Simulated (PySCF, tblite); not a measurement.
Isomers of C6H11NOSi. Level: GFN2-xTB in tblite, geometry and Hessian alike; calculated harmonic values, unscaled, isolated species. Errors from tens to a few hundred cm⁻¹ against measured bands are possible. Modes of hydrogen on silicon can be 10 to 20 % off. One conformer each.

Electronic energies: PBE0/pcSseg-1 single points on the GFN2-xTB geometries (PySCF, gas phase).

```
                   SMILES  electronic energy, lowest = 0 (kJ/mol)
C[C@@H](CC#N)C(=O)C[SiH3]                                    42.1
 C=C1[SiH2]N(C)C[C@H]1C=O                                    70.1
         C[SiH2]CCc1ncco1                                     0.0
       C[SiH2]C/C=C/OCC#N                                   136.0
     CC(C)O[SiH2]/C=C/C#N                                    14.9
```

Problem. How do GFN2-xTB zero-point energies change the relative energies?

Solution. 
```json
{"SMILES": "C[SiH2]CCc1ncco1", "ZPE (kJ/mol)": "409.3", "of it from modes above 1550 cm⁻¹": "200.0", "electronic (kJ/mol)": "0.0", "with ZPE, lowest = 0 (kJ/mol)": "0.0", "lowest mode (cm⁻¹)": "26", "rings": "1"}
{"SMILES": "CC(C)O[SiH2]/C=C/C#N", "ZPE (kJ/mol)": "403.6", "of it from modes above 1550 cm⁻¹": "213.5", "electronic (kJ/mol)": "14.9", "with ZPE, lowest = 0 (kJ/mol)": "9.3", "lowest mode (cm⁻¹)": "15", "rings": "0"}
{"SMILES": "C[C@@H](CC#N)C(=O)C[SiH3]", "ZPE (kJ/mol)": "398.3", "of it from modes above 1550 cm⁻¹": "209.4", "electronic (kJ/mol)": "42.1", "with ZPE, lowest = 0 (kJ/mol)": "31.1", "lowest mode (cm⁻¹)": "35", "rings": "0"}
{"SMILES": "C=C1[SiH2]N(C)C[C@H]1C=O", "ZPE (kJ/mol)": "406.4", "of it from modes above 1550 cm⁻¹": "206.1", "electronic (kJ/mol)": "70.1", "with ZPE, lowest = 0 (kJ/mol)": "67.3", "lowest mode (cm⁻¹)": "55", "rings": "1"}
{"SMILES": "C[SiH2]C/C=C/OCC#N", "ZPE (kJ/mol)": "399.0", "of it from modes above 1550 cm⁻¹": "212.5", "electronic (kJ/mol)": "136.0", "with ZPE, lowest = 0 (kJ/mol)": "125.8", "lowest mode (cm⁻¹)": "30", "rings": "0"}
```

The zero-point energies span 11.0 kJ/mol, from `C[C@@H](CC#N)C(=O)C[SiH3]` to `C[SiH2]CCc1ncco1`. The order is unchanged.

Problem. And how do the electronic energies of GFN2-xTB itself compare?

Solution. `C[SiH2]CCc1ncco1` 0.0; `CC(C)O[SiH2]/C=C/C#N` 27.0; `C[C@@H](CC#N)C(=O)C[SiH3]` 92.4; `C=C1[SiH2]N(C)C[C@H]1C=O` 50.8; `C[SiH2]C/C=C/OCC#N` 208.5 kJ/mol, lowest = 0. Against the energies above, taken from the same isomer `C[SiH2]CCc1ncco1`, the largest difference is 72.5 kJ/mol.

Problem. What do entropy and thermal enthalpy add at 298.15 K and 1 bar (rigid rotor, harmonic oscillator, one conformer each)?

Solution. 
| SMILES | point group | symmetry number | S (J/(mol K)) | H − H(0) (kJ/mol) | ZPE + H − H(0) − TS (kJ/mol) |
| --- | --- | --- | --- | --- | --- |
| C[SiH2]CCc1ncco1 | C1 | 1 | 432.4 | 29.95 | 310.3 |
| C[C@@H](CC#N)C(=O)C[SiH3] | C1 | 1 | 454.7 | 33.44 | 296.2 |
| C=C1[SiH2]N(C)C[C@H]1C=O | C1 | 1 | 423.0 | 30.58 | 310.9 |
| C[SiH2]C/C=C/OCC#N | C1 | 1 | 466.3 | 34.27 | 294.3 |

Not tabulated: `CC(C)O[SiH2]/C=C/C#N` (lowest mode only 15 cm⁻¹).

Wall time of the runs with 20 atoms in the input: PBE0/pcSseg-1 NMR shielding in PySCF (5 runs), 30 to 82 s each. They ran on one thread of various Arm Neoverse and Intel Xeon processors. The hosts were shared with other jobs.
